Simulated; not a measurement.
All-electron atom: Fr+ in [Xe] 4f14 5d10 6s1.75 6p6 5f0.25 (fractional occupations, a model configuration). All-electron calculation, Dirac Kohn-Sham, revPBE, spin-unpolarised, spherical densities, finite nucleus; open shells are shared between the two j in proportion to 2j + 1; Fermi nuclear charge, rms radius 5.6951 fm. Program: a radial shooting solver on a logarithmic mesh with Libxc functionals.

Normalised radial functions P(r) = r R(r) (large component), r in bohr:

```
   r/bohr * 6s1/2, o 5f5/2 (the largest magnitude, 0.869, reaches the edge; | marks zero, & curves that meet)
 0.001159                             o *
 0.001648                             o *
 0.002324                             o  *
 0.003305                             o  *
   0.0047                             o  *
 0.006629                             o  *
 0.009426                             o  *
   0.0134                             o*
  0.01891                            *o
  0.02688                          *  o
  0.03792                        *    o
  0.05392                         *   o
  0.07667                             o *
   0.1081                             o      *
   0.1538                             |o  *
   0.2187                      *      |o
   0.3084                    *        |o
   0.4386                             o    *
   0.6186                            o|              *
   0.8796                           o *
    1.251      *                   o  |
    1.764  *                       o  |
    2.509              *          o   |
    3.539                        o*   |
    5.032                       o    *|
    7.154                    o        *
    10.09                   o         *
    14.35                      o      *
     20.4                           o *
    28.78                             &
```

6s1/2: eigenvalue -35.346 eV, 5 radial nodes at r = 0.0170, 0.0691, 0.178, 0.395, 0.882 bohr, <r> = 1.76 bohr, 90 % of the charge inside 2.52 bohr. 5f5/2: eigenvalue -1.789 eV, 1 radial node at r = 0.502 bohr, <r> = 10.3 bohr, 90 % of the charge inside 15.5 bohr.

Timing: the run behind this needed 0.33 s of wall time on one thread (processor not recorded).
